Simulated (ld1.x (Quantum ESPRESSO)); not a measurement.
# Building the TM potential for Nb (Z = 41) (LDA (PZ), fully relativistic).

The input file (ld1.x (Quantum ESPRESSO) 7.5):

```
&input
   title='Nb', zed=41., rel=2, dft='PZ', iswitch=3,
   config='[Kr] 4d4 4f-2 5s1 5p0', rel_dist='average',
   nld=7, rlderiv=1.70, eminld=-6.0, emaxld=5.0, deld=0.02
 /
 &inputp
   pseudotype=2, tm=.true., lloc=1,
   nlcc=.false.,
   file_pseudopw='Nb.UPF', file_wfcaegen='ae.wfc', file_wfcncgen='nc.wfc', file_beta='beta', file_chi='chi'
 /
4
4S  1  0   2.00   0.00  1.10  1.10  0.0
4D  3  2   4.00   0.00  1.45  1.45  0.0
4F  4  3  -2.00  -0.10  1.55  1.55  0.0
4P  2  1   6.00   0.00  1.50  1.50  0.0
 &test
   configts(1)='4s2 4p6 4d4 5s1 5p0'
 /
```

Command:

```bash
ld1.x < Nb.in > Nb.out
```

The program printed (shortened: banner, matrices, multipoles, cross overlaps and the repeated all-electron block are left out):

```
Program LD1 v.7.5
     --------------------------- All-electron run ----------------------------

     Nb
     dirac relativistic calculation

     atomic number is 41.00
     dft =PZ   lsd =0 sic =0 latt =0  beta=0.20 tr2=1.0E-14
     Exchange-correlation= PZ
                           (   1   1   0   0   0   0   0)
     mesh =1227 r(mesh) = 100.62774 a.u. xmin = -7.00 dx = 0.01250
     1 Ry =  13.60569312 eV, c = 137.03599908

     n l j   nl                  e(Ry)          e(Ha)          e(eV)
     Spin orbit split results
     1 0 0.5 1S 1( 2.00)     -1379.8048      -689.9024    -18773.2009
     2 0 0.5 2S 1( 2.00)      -193.0124       -96.5062     -2626.0673
     2 1 0.5 2P 1( 2.00)      -177.2598       -88.6299     -2411.7424
     2 1 1.5 2P 1( 4.00)      -170.2322       -85.1161     -2316.1276
     3 0 0.5 3S 1( 2.00)       -32.1631       -16.0815      -437.6007
     3 1 0.5 3P 1( 2.00)       -26.2286       -13.1143      -356.8581
     3 1 1.5 3P 1( 4.00)       -25.0889       -12.5444      -341.3513
     4 0 0.5 4S 1( 2.00)        -4.2948        -2.1474       -58.4338
     4 1 0.5 4P 1( 2.00)        -2.6499        -1.3250       -36.0543
     4 1 1.5 4P 1( 4.00)        -2.4930        -1.2465       -33.9187
     3 2 1.5 3D 1( 4.00)       -14.5671        -7.2836      -198.1958
     3 2 2.5 3D 1( 6.00)       -14.3547        -7.1774      -195.3062
     4 2 1.5 4D 1( 1.60)        -0.2430        -0.1215        -3.3057
     4 2 2.5 4D 1( 2.40)        -0.2315        -0.1158        -3.1500
     5 0 0.5 5S 1( 1.00)        -0.3088        -0.1544        -4.2018
     5 1 0.5 5P 1( 0.00)        -0.0949        -0.0474        -1.2910
     5 1 1.5 5P 1( 0.00)        -0.0878        -0.0439        -1.1941
     Averaged results
     1 0     1S 1( 2.00)     -1379.8048      -689.9024    -18773.2009
     2 0     2S 1( 2.00)      -193.0124       -96.5062     -2626.0673
     2 1     2P 1( 6.00)      -172.5748       -86.2874     -2347.9992
     3 0     3S 1( 2.00)       -32.1631       -16.0815      -437.6007
     3 1     3P 1( 6.00)       -25.4688       -12.7344      -346.5202
     4 0     4S 1( 2.00)        -4.2948        -2.1474       -58.4338
     4 1     4P 1( 6.00)        -2.5453        -1.2726       -34.6306
     3 2     3D 1(10.00)       -14.4397        -7.2198      -196.4620
     4 2     4D 1( 4.00)        -0.2361        -0.1180        -3.2123
     5 0     5S 1( 1.00)        -0.3088        -0.1544        -4.2018
     5 1     5P 1( 0.00)        -0.0901        -0.0451        -1.2264

     final scf error:  2.6E-15 reached in  34 iterations

     Etot =   -7632.085018 Ry,   -3816.042509 Ha, -103839.806644 eV

     Ekin =    7898.024989 Ry,    3949.012494 Ha,  107458.104275 eV
     Encl =  -18439.679117 Ry,   -9219.839559 Ha, -250884.615354 eV
     Eh   =    3139.059141 Ry,    1569.529571 Ha,   42709.075373 eV
     Exc  =    -229.490031 Ry,    -114.745016 Ha,   -3122.370938 eV

     normalization and overlap integrals

     s(1S/1S) =  1.000000  <r> =   0.0361  <r2> =    0.0018  r(max) =   0.0235
     s(2S/2S) =  1.000000  <r> =   0.1579  <r2> =    0.0295  r(max) =   0.1335
     s(2P/2P) =  1.000000  <r> =   0.1347  <r2> =    0.0223  r(max) =   0.1040
     s(2P/2P) =  1.000000  <r> =   0.1392  <r2> =    0.0236  r(max) =   0.1080
     s(3S/3S) =  1.000000  <r> =   0.4439  <r2> =    0.2260  r(max) =   0.3961
     s(3P/3P) =  1.000000  <r> =   0.4392  <r2> =    0.2249  r(max) =   0.3815
     s(3P/3P) =  1.000000  <r> =   0.4498  <r2> =    0.2357  r(max) =   0.3912
     s(4S/4S) =  1.000000  <r> =   1.1577  <r2> =    1.5225  r(max) =   1.0242
     s(4P/4P) =  1.000000  <r> =   1.2808  <r2> =    1.8873  r(max) =   1.1040
     s(4P/4P) =  1.000000  <r> =   1.3133  <r2> =    1.9852  r(max) =   1.1319
     s(3D/3D) =  1.000000  <r> =   0.4313  <r2> =    0.2245  r(max) =   0.3325
     s(3D/3D) =  1.000000  <r> =   0.4348  <r2> =    0.2280  r(max) =   0.3367
     s(4D/4D) =  1.000000  <r> =   2.1962  <r2> =    6.1402  r(max) =   1.4902
     s(4D/4D) =  1.000000  <r> =   2.2312  <r2> =    6.3501  r(max) =   1.5090
     s(5S/5S) =  1.000000  <r> =   3.6821  <r2> =   15.5715  r(max) =   3.0387
     s(5P/5P) =  1.000000  <r> =   5.1617  <r2> =   31.2427  r(max) =   4.1018
     s(5P/5P) =  1.000000  <r> =   5.3136  <r2> =   33.1107  r(max) =   4.2056

     ------------------------ End of All-electron run ------------------------

     --------------------- Generating NC pseudopotential ---------------------

      Generating local pot.: lloc=1, j= 0.50, matching radius rcloc =   1.5000

      Generating local pot.: lloc=1, j= 1.50, matching radius rcloc =   1.5000

     Fully relativistic calculation: |psi|^2

     Wfc 4S LC norm =  0.99973587 SC norm =  0.00026133 missing  0.00000280

     Wfc 4D LC norm =  0.99991260 SC norm =  0.00008638 missing  0.00000103

     Wfc 4D LC norm =  0.99991485 SC norm =  0.00006975 missing  0.00001540

      Wfc   4S  rcut= 1.090  Using Troullier-Martins method

      Wfc   4D  rcut= 1.435  Using Troullier-Martins method

      Wfc   4D  rcut= 1.435  Using Troullier-Martins method

      Wfc   4F  rcut= 1.547  Using Troullier-Martins method

      Wfc   4F  rcut= 1.547  Using Troullier-Martins method

     ------------------- End of pseudopotential generation -------------------

     Computing logarithmic derivative in   1.69927
     Computing logarithmic derivative in   1.69927
     Computing the partial wave expansion
     R is outside the sphere for l=    0 j= 0.50
       no projector for channel:   1
       no projector for channel:   1
     R is outside the sphere for l=    2 j= 1.50
     R is outside the sphere for l=    2 j= 2.50
     R is outside the sphere for l=    3 j= 2.50
     R is outside the sphere for l=    3 j= 3.50

     ---------------------- Testing the pseudopotential ----------------------

     Nb
     dirac relativistic calculation

     atomic number is 41.00   valence charge is 13.00
     dft =PZ   lsd =0 sic =0 latt =0  beta=0.20 tr2=1.0E-14
     mesh =1227 r(mesh) = 100.62774 xmin = -7.00 dx = 0.01250

     n l  j  nl             e AE (Ry)       e PS (Ry)    De AE-PS (Ry)
     1 0 0.5 4S   1( 2.00)       -4.29480       -4.29488        0.00007
     2 1 0.5 4P   1( 2.00)       -2.64994       -2.54388       -0.10607  !
     2 1 1.5 4P   1( 4.00)       -2.49298       -2.54388        0.05090  !
     3 2 1.5 4D   1( 1.60)       -0.24297       -0.24291       -0.00005
     3 2 2.5 4D   1( 2.40)       -0.23152       -0.23153        0.00001
     2 0 0.5 5S   1( 1.00)       -0.30882       -0.31108        0.00226
     3 1 0.5 5P   1( 0.00)       -0.09489       -0.09124       -0.00365
     3 1 1.5 5P   1( 0.00)       -0.08777       -0.09124        0.00347

     eps = 2.7E-15  iter = 27

     Etot =   -7632.085018 Ry,   -3816.042509 Ha, -103839.806644 eV
     Etotps =  -113.415651 Ry,     -56.707825 Ha,   -1543.098539 eV

     Ekin =      36.654960 Ry,      18.327480 Ha,     498.716142 eV
     Encl =    -229.334453 Ry,    -114.667227 Ha,   -3120.254190 eV
     Ehrt =      92.365269 Ry,      46.182634 Ha,    1256.693505 eV
     Ecxc =     -13.080260 Ry,      -6.540130 Ha,    -177.966003 eV
     Epseu=      -0.021167 Ry,      -0.010584 Ha,      -0.287992 eV

     ---------------------- End of pseudopotential test ----------------------
```

Generation and configuration tests took about 1.7 s on one core of a shared server CPU.

Transferability test of the new file with ld1.x, input:

```
&input
   title='Nb', zed=41., rel=2, dft='PZ', iswitch=2,
   config='[Kr] 4d4 4f-2 5s1 5p0', rel_dist='average'
 /
 &test
   file_pseudo='Nb.UPF', nconf=8,
   configts(1)='4s2 4p6 4d4 5s1 5p0',
   configts(2)='4s2 4p6 4d4 5s0 5p0',
   configts(3)='4s2 4p6 4d3 5s0 5p0',
   configts(4)='4s2 4p6 4d2 5s0 5p0',
   configts(5)='4s2 4p6 4d1 5s0 5p0',
   configts(6)='4s2 4p6 4d3 5s1 5p1',
   configts(7)='4s2 4p6 4d4.5 5s0.5 5p0',
   configts(8)='4s2 4p6 4d4 5s0.5 5p0'
 /
```

```bash
ld1.x < Nb.test.in > Nb.test.out
```

Pseudopotential blocks of its output, shortened (energy terms left out):

```
     ---------------------- Testing the pseudopotential ----------------------

     n l  j  nl             e AE (Ry)       e PS (Ry)    De AE-PS (Ry)
     1 0 0.5 4S   1( 2.00)       -4.29480       -4.29488        0.00007
     2 1 0.5 4P   1( 2.00)       -2.64994       -2.54388       -0.10607  !
     2 1 1.5 4P   1( 4.00)       -2.49298       -2.54388        0.05090  !
     3 2 1.5 4D   1( 1.60)       -0.24297       -0.24291       -0.00005
     3 2 2.5 4D   1( 2.40)       -0.23152       -0.23153        0.00001
     2 0 0.5 5S   1( 1.00)       -0.30882       -0.31108        0.00226
     3 1 0.5 5P   1( 0.00)       -0.09489       -0.09124       -0.00365
     3 1 1.5 5P   1( 0.00)       -0.08777       -0.09124        0.00347

     eps = 2.7E-15  iter = 27

     Etot =   -7632.085018 Ry,   -3816.042509 Ha, -103839.806644 eV
     Etotps =  -113.415651 Ry,     -56.707825 Ha,   -1543.098539 eV

     ---------------------- End of pseudopotential test ----------------------

          ---------------------- Testing the pseudopotential ----------------------

     n l  j  nl             e AE (Ry)       e PS (Ry)    De AE-PS (Ry)
     1 0 0.5 4S   1( 2.00)       -4.77242       -4.77424        0.00182
     2 1 0.5 4P   1( 2.00)       -3.12931       -3.02516       -0.10415  !
     2 1 1.5 4P   1( 4.00)       -2.97275       -3.02516        0.05240  !
     3 2 1.5 4D   1( 1.60)       -0.70939       -0.71057        0.00118
     3 2 2.5 4D   1( 2.40)       -0.69705       -0.69828        0.00123
     2 0 0.5 5S   1( 0.00)       -0.71532       -0.71902        0.00371
     3 1 0.5 5P   1( 0.00)       -0.44353       -0.43784       -0.00569  !
     3 1 1.5 5P   1( 0.00)       -0.43076       -0.43784        0.00708  !

     eps = 5.6E-15  iter = 24

     Etot =   -7631.576647 Ry,   -3815.788324 Ha, -103832.889908 eV
     Etotps =  -112.904341 Ry,     -56.452170 Ha,   -1536.141812 eV
     dEtot_ae =       0.508371 Ry
     dEtot_ps =       0.511310 Ry,   Delta E=      -0.002939 Ry

     ---------------------- End of pseudopotential test ----------------------

          ---------------------- Testing the pseudopotential ----------------------

     n l  j  nl             e AE (Ry)       e PS (Ry)    De AE-PS (Ry)
     1 0 0.5 4S   1( 2.00)       -5.58460       -5.58544        0.00083
     2 1 0.5 4P   1( 2.00)       -3.93062       -3.82389       -0.10673  !
     2 1 1.5 4P   1( 4.00)       -3.77118       -3.82389        0.05271  !
     3 2 1.5 4D   1( 1.20)       -1.42907       -1.43019        0.00112
     3 2 2.5 4D   1( 1.80)       -1.41428       -1.41548        0.00119
     2 0 0.5 5S   1( 0.00)       -1.26396       -1.26923        0.00527  !
     3 1 0.5 5P   1( 0.00)       -0.92052       -0.91239       -0.00814  !
     3 1 1.5 5P   1( 0.00)       -0.90021       -0.91239        0.01217  !

     eps = 6.4E-15  iter = 12

     Etot =   -7630.527423 Ry,   -3815.263711 Ha, -103818.614479 eV
     Etotps =  -111.853891 Ry,     -55.926946 Ha,   -1521.849718 eV
     dEtot_ae =       1.557595 Ry
     dEtot_ps =       1.561760 Ry,   Delta E=      -0.004164 Ry

     ---------------------- End of pseudopotential test ----------------------

          ---------------------- Testing the pseudopotential ----------------------

     n l  j  nl             e AE (Ry)       e PS (Ry)    De AE-PS (Ry)
     1 0 0.5 4S   1( 2.00)       -6.54043       -6.53900       -0.00143
     2 1 0.5 4P   1( 2.00)       -4.86908       -4.75764       -0.11144  !
     2 1 1.5 4P   1( 4.00)       -4.70504       -4.75764        0.05260  !
     3 2 1.5 4D   1( 0.80)       -2.27317       -2.27358        0.00041
     3 2 2.5 4D   1( 1.20)       -2.25582       -2.25637        0.00055
     2 0 0.5 5S   1( 0.00)       -1.89134       -1.89835        0.00702  !
     3 1 0.5 5P   1( 0.00)       -1.48118       -1.47165       -0.00953  !
     3 1 1.5 5P   1( 0.00)       -1.45303       -1.47165        0.01862  !

     eps = 7.7E-16  iter = 13

     Etot =   -7628.695016 Ry,   -3814.347508 Ha, -103793.683318 eV
     Etotps =  -110.020591 Ry,     -55.010296 Ha,   -1496.906403 eV
     dEtot_ae =       3.390002 Ry
     dEtot_ps =       3.395059 Ry,   Delta E=      -0.005057 Ry

     ---------------------- End of pseudopotential test ----------------------

          ---------------------- Testing the pseudopotential ----------------------

     n l  j  nl             e AE (Ry)       e PS (Ry)    De AE-PS (Ry)
     1 0 0.5 4S   1( 2.00)       -7.60499       -7.60004       -0.00495
     2 1 0.5 4P   1( 2.00)       -5.91104       -5.79298       -0.11806  !
     2 1 1.5 4P   1( 4.00)       -5.74096       -5.79298        0.05202  !
     3 2 1.5 4D   1( 0.40)       -3.21522       -3.21425       -0.00097
     3 2 2.5 4D   1( 0.60)       -3.19521       -3.19450       -0.00071
     2 0 0.5 5S   1( 0.00)       -2.58179       -2.59070        0.00890  !
     3 1 0.5 5P   1( 0.00)       -2.10962       -2.10034       -0.00928  !
     3 1 1.5 5P   1( 0.00)       -2.07347       -2.10034        0.02686  !

     eps = 4.8E-15  iter =  9

     Etot =   -7625.969415 Ry,   -3812.984708 Ha, -103756.599629 eV
     Etotps =  -107.295100 Ry,     -53.647550 Ha,   -1459.824204 eV
     dEtot_ae =       6.115603 Ry
     dEtot_ps =       6.120551 Ry,   Delta E=      -0.004948 Ry

     ---------------------- End of pseudopotential test ----------------------

          ---------------------- Testing the pseudopotential ----------------------

     n l  j  nl             e AE (Ry)       e PS (Ry)    De AE-PS (Ry)
     1 0 0.5 4S   1( 2.00)       -4.56517       -4.56190       -0.00327
     2 1 0.5 4P   1( 2.00)       -2.91210       -2.80161       -0.11049  !
     2 1 1.5 4P   1( 4.00)       -2.75297       -2.80161        0.04864  !
     3 2 1.5 4D   1( 1.20)       -0.44447       -0.44239       -0.00208
     3 2 2.5 4D   1( 1.80)       -0.43111       -0.42912       -0.00199
     2 0 0.5 5S   1( 1.00)       -0.41635       -0.41813        0.00178
     3 1 0.5 5P   1( 0.33)       -0.16791       -0.16240       -0.00551  !
     3 1 1.5 5P   1( 0.67)       -0.15813       -0.16240        0.00427

     eps = 2.9E-15  iter = 14

     Etot =   -7631.877805 Ry,   -3815.938903 Ha, -103836.987371 eV
     Etotps =  -113.210391 Ry,     -56.605196 Ha,   -1540.305842 eV
     dEtot_ae =       0.207213 Ry
     dEtot_ps =       0.205259 Ry,   Delta E=       0.001953 Ry

     ---------------------- End of pseudopotential test ----------------------

          ---------------------- Testing the pseudopotential ----------------------

     n l  j  nl             e AE (Ry)       e PS (Ry)    De AE-PS (Ry)
     1 0 0.5 4S   1( 2.00)       -4.22415       -4.22512        0.00097
     2 1 0.5 4P   1( 2.00)       -2.58234       -2.47760       -0.10475  !
     2 1 1.5 4P   1( 4.00)       -2.42617       -2.47760        0.05142  !
     3 2 1.5 4D   1( 1.80)       -0.19742       -0.19782        0.00041
     3 2 2.5 4D   1( 2.70)       -0.18667       -0.18712        0.00046
     2 0 0.5 5S   1( 0.50)       -0.28900       -0.29134        0.00234
     3 1 0.5 5P   1( 0.00)       -0.08491       -0.08174       -0.00318
     3 1 1.5 5P   1( 0.00)       -0.07850       -0.08174        0.00324

     eps = 4.9E-15  iter = 16

     Etot =   -7632.042115 Ry,   -3816.021057 Ha, -103839.222913 eV
     Etotps =  -113.371706 Ry,     -56.685853 Ha,   -1542.500636 eV
     dEtot_ae =       0.042903 Ry
     dEtot_ps =       0.043945 Ry,   Delta E=      -0.001042 Ry

     ---------------------- End of pseudopotential test ----------------------

          ---------------------- Testing the pseudopotential ----------------------

     n l  j  nl             e AE (Ry)       e PS (Ry)    De AE-PS (Ry)
     1 0 0.5 4S   1( 2.00)       -4.52194       -4.52282        0.00088
     2 1 0.5 4P   1( 2.00)       -2.87807       -2.77292       -0.10515  !
     2 1 1.5 4P   1( 4.00)       -2.72135       -2.77292        0.05158  !
     3 2 1.5 4D   1( 1.60)       -0.46634       -0.46685        0.00051
     3 2 2.5 4D   1( 2.40)       -0.45448       -0.45504        0.00057
     2 0 0.5 5S   1( 0.50)       -0.50650       -0.50942        0.00292
     3 1 0.5 5P   1( 0.00)       -0.26306       -0.25830       -0.00476
     3 1 1.5 5P   1( 0.00)       -0.25312       -0.25830        0.00518  !

     eps = 7.4E-15  iter = 23

     Etot =   -7631.881782 Ry,   -3815.940891 Ha, -103837.041476 eV
     Etotps =  -113.211123 Ry,     -56.605561 Ha,   -1540.315791 eV
     dEtot_ae =       0.203236 Ry
     dEtot_ps =       0.204528 Ry,   Delta E=      -0.001292 Ry

     ---------------------- End of pseudopotential test ----------------------
```
